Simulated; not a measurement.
Program: an electronic-structure code.

The input (input.yaml):

```yaml
crystal:
  periodic: [false, false, false]
  atoms:
    - { symbol: Si, position_ang: [-0.755356, -0.926204, -0.085751] }
    - { symbol: C, position_ang: [0.412371, -0.092304, 1.091] }
    - { symbol: F, position_ang: [-0.788318, -0.09087, -1.504995] }
    - { symbol: F, position_ang: [-0.198419, -2.427668, -0.449792] }
    - { symbol: H, position_ang: [-2.160564, -1.06578, 0.37696] }
    - { symbol: H, position_ang: [0.984485, 2.489727, -1.690401] }
    - { symbol: H, position_ang: [0.544616, 1.868822, -1.739107] }
    - { symbol: H, position_ang: [0.081901, 0.939711, 1.291676] }
    - { symbol: H, position_ang: [0.452403, -0.639253, 2.046977] }
    - { symbol: H, position_ang: [1.426982, -0.056281, 0.663331] }
basis:
  gaussian: { orbitals: cc-pVDZ }
hamiltonian:
  xc: b3lyp
  dispersion: d4
neb:
  order_check: false
  images: 0
  f_tol: 0.05
  max_iterations: 8
  optimiser: lbfgs
  climbing: true
  final_atoms:
    - { symbol: Si, position_ang: [-1.46421854, -0.69575676, -0.90115587] }
    - { symbol: C, position_ang: [1.42497076, 0.72735136, 0.85152588] }
    - { symbol: F, position_ang: [-0.09591054, -1.56180676, -1.16072777] }
    - { symbol: F, position_ang: [-1.70346742, -0.60899545, 0.7191137] }
    - { symbol: H, position_ang: [-2.60000836, -1.44733325, -1.49152532] }
    - { symbol: H, position_ang: [1.34036713, 1.67686814, 0.30043029] }
    - { symbol: H, position_ang: [-1.26081116, 0.67683188, -1.42291223] }
    - { symbol: H, position_ang: [0.4982267, 0.54371162, 1.41422595] }
    - { symbol: H, position_ang: [1.58678414, -0.09726631, 0.14213087] }
    - { symbol: H, position_ang: [2.2741683, 0.78629553, 1.54879249] }
  initial_path:
    images:
      - { positions_ang: [[-0.755356, -0.926204, -0.085751], [0.412371, -0.092304, 1.091], [-0.788318, -0.09087, -1.504995], [-0.198419, -2.427668, -0.449792], [-2.160564, -1.06578, 0.37696], [0.984485, 2.489727, -1.690401], [0.544616, 1.868822, -1.739107], [0.081901, 0.939711, 1.291676], [0.452403, -0.639253, 2.046977], [1.426982, -0.056281, 0.663331]] }
      - { positions_ang: [[-0.74291196, -0.8293093, -0.20769265], [0.48692401, 0.00127234, 1.03000963], [-0.56179175, -0.27488507, -1.60478402], [-0.35334181, -2.34055499, -0.35921598], [-2.13816708, -0.83387646, 0.1679164], [0.7879049, 2.11572393, -1.33148412], [0.32146927, 1.71409209, -1.56134796], [0.1360447, 0.96565186, 1.34515285], [0.5729956, -0.62094221, 1.91061955], [1.49097513, 0.10272781, 0.61072429]] }
      - { positions_ang: [[-0.73046792, -0.73241459, -0.32963429], [0.56147702, 0.09484867, 0.96901927], [-0.3352655, -0.45890014, -1.70457305], [-0.50826461, -2.25344198, -0.26863995], [-2.11577017, -0.60197291, -0.0411272], [0.59132479, 1.74172086, -0.97256723], [0.09832253, 1.55936217, -1.38358892], [0.19018839, 0.99159272, 1.3986297], [0.69358821, -0.60263142, 1.7742621], [1.55496825, 0.26173661, 0.55811758]] }
      - { positions_ang: [[-0.71802388, -0.63551989, -0.45157594], [0.63603003, 0.18842501, 0.9080289], [-0.10873924, -0.6429152, -1.80436207], [-0.66318742, -2.16632897, -0.17806393], [-2.09337325, -0.37006937, -0.2501708], [0.39474469, 1.36771779, -0.61365035], [-0.1248242, 1.40463226, -1.20582989], [0.24433209, 1.01753357, 1.45210654], [0.81418081, -0.58432062, 1.63790466], [1.61896138, 0.42074542, 0.50551088]] }
      - { positions_ang: [[-0.70557985, -0.53862519, -0.57351759], [0.71058303, 0.28200134, 0.84703853], [0.11778701, -0.82693027, -1.9041511], [-0.81811023, -2.07921595, -0.08748791], [-2.07097633, -0.13816583, -0.4592144], [0.19816459, 0.99371472, -0.25473346], [-0.34797093, 1.24990235, -1.02807085], [0.29847579, 1.04347443, 1.50558339], [0.93477342, -0.56600983, 1.50154721], [1.68295451, 0.57975423, 0.45290417]] }
      - { positions_ang: [[-0.89523952, -0.57790808, -0.65542716], [0.88917996, 0.39333885, 0.84816037], [0.06436262, -1.0106494, -1.71829527], [-1.03944953, -1.71166083, 0.11416249], [-2.20323434, -0.46545768, -0.71729213], [0.48371523, 1.16450308, -0.11594252], [-0.57618099, 1.10663473, -1.12678119], [0.34841351, 0.91853373, 1.48274403], [1.0977761, -0.44882395, 1.16169312], [1.83075795, 0.63138955, 0.72687625]] }
      - { positions_ang: [[-1.08489919, -0.61719097, -0.73733673], [1.06777689, 0.50467635, 0.84928221], [0.01093824, -1.19436852, -1.53243943], [-1.26078882, -1.3441057, 0.3158129], [-2.33549235, -0.79274954, -0.97536986], [0.76926586, 1.33529143, 0.02284842], [-0.80439105, 0.96336711, -1.22549154], [0.39835124, 0.79359303, 1.45990467], [1.26077878, -0.33163807, 0.82183904], [1.9785614, 0.68302488, 1.00084833]] }
      - { positions_ang: [[-1.27455887, -0.65647387, -0.8192463], [1.24637383, 0.61601386, 0.85040404], [-0.04248615, -1.37808764, -1.3465836], [-1.48212812, -0.97655057, 0.5174633], [-2.46775036, -1.12004139, -1.23344759], [1.0548165, 1.50607978, 0.16163935], [-1.03260111, 0.82009949, -1.32420189], [0.44828897, 0.66865233, 1.43706531], [1.42378146, -0.21445219, 0.48198495], [2.12636485, 0.7346602, 1.27482041]] }
      - { positions_ang: [[-1.46421854, -0.69575676, -0.90115587], [1.42497076, 0.72735136, 0.85152588], [-0.09591054, -1.56180676, -1.16072777], [-1.70346742, -0.60899545, 0.7191137], [-2.60000836, -1.44733325, -1.49152532], [1.34036713, 1.67686814, 0.30043029], [-1.26081116, 0.67683188, -1.42291223], [0.4982267, 0.54371162, 1.41422595], [1.58678414, -0.09726631, 0.14213087], [2.2741683, 0.78629553, 1.54879249]] }
```

Launched with:

```bash
$ dft run input.yaml --threads 2 --pin off --max-ram 3072MiB --backend cpu --events-out ev --progress --plain --runs-dir out
```

Q: What does the program answer?

A: The input was rejected before any iteration.

```
Error: 2 input errors — fix all and re-run
  1. invalid value for `neb.images`: must be ≥ 1; got 0
  2. invalid value for `neb.initial_path`: its number of entries is 9 where neb.images is 0 — a listed band holds both endpoints and every movable image in path order, neb.images + 2 = 2 entries, and is never re-spaced: set neb.images to 7, or list 2 entries
```

Time and hardware: the B3LYP-D4/cc-pVDZ path search behind this (10 atoms in its input) lasted 0.02 s of wall time on 2 threads of Arm Neoverse V2. The host was shared with other jobs. The program was a development build.
